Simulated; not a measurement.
The first iterations of a band of BF2H + Cl (5 atoms, charge 0, multiplicity 2).

Method: UKS BHLYP-D4/def2-SVP.

- movable images: 7
- climbing image: yes
- spring: 5.0 eV/Å²
- optimiser: quadratic models (default)
- start path: through a guess of the saddle point
- force threshold: 0.05 eV/Å
- iteration limit: 60
- end points: relaxed

Initial state:

```xyz
5
Properties=species:S:1:pos:R:3
B 0.000 0.000 -0.079
H 0.000 0.000 1.115
F 1.119 0.000 -0.746
F -1.119 0.000 -0.746
Cl 0.000 0.000 3.686
```

Final state:

```xyz
5
Properties=species:S:1:pos:R:3
B 0.000 -0.006 -0.217
H 0.000 -0.010 1.914
F 1.133 0.005 -0.840
F -1.133 0.005 -0.840
Cl 0.000 0.005 3.212
```

| iteration | highest image above the first end (eV) | largest band force component (eV/Å) |
| --- | --- | --- |
| 1 | 0.732 | 1.956 |
| 2 | 0.596 | 0.858 |
| 3 | 0.836 | 3.694 |
| 4 | 0.742 | 1.725 |
| 5 | 0.644 | 1.415 |
| 6 | 0.570 | 0.290 |
| 7 | 0.566 | 0.344 |
| 8 | 0.565 | 0.306 |

Problem. Does the band converge within its limit, and where does its top end?

Solution. The run converged. It ended after 24 iterations with the highest image 0.565 eV above the first end. The top lies less than 8 meV above the higher end, about what the thresholds resolve: that end is a shoulder or a very shallow well. A vibrational analysis at the climbing image gives one clearly imaginary mode, 110i cm⁻¹: a first-order saddle point.

Time of the run: 10 min on 1 thread of Arm Neoverse V1, with other jobs on the host, peak memory 0.17 GiB.
